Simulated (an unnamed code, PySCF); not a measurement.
Another site gives an ion 62134.06 eV lower (`O=C[SeH]`) at the level PBE-D3(BJ)/def2-TZVP // TPSSh-D3(BJ)/def2-TZVP (PySCF).

Z-matrix (Å, degrees):
```
C
H 1 1.0927
C 1 1.5097 2 107.47
O 3 1.2068 1 125.54 2 0.72
H 3 1.1156 4 120.35 1 -179.88
C 1 1.5351 2 110.07 3 -118.74
H 6 1.0921 1 111.36 2 55.26
H 6 1.0925 7 108.34 1 121.23
H 6 1.0943 7 108.25 8 116.68
C 1 1.5355 2 110.00 3 118.50
H 10 1.0920 1 111.33 2 -55.24
H 10 1.0924 11 108.36 1 -121.21
H 10 1.0942 11 108.27 12 -116.71
```
Charge 0, multiplicity 1.

Level of theory: frozen-core CCSD(T)/cc-pVTZ // TPSSh-D3(BJ)/def2-TZVP (unnamed code).

- HF energy: -231.06988 Ha
- MP2 correlation energy: -0.91794 Ha

**Question.** Estimate the CCSD correlation energy, the (T) correction, the total energy and the T1 diagnostic.

**Answer.** 
```json
{
  "CCSD correlation energy": "-0.95747 Ha",
  "(T) correction": "-0.03960 Ha",
  "CCSD(T) total energy": "-232.06695 Ha",
  "T1 diagnostic": "0.012"
}
```
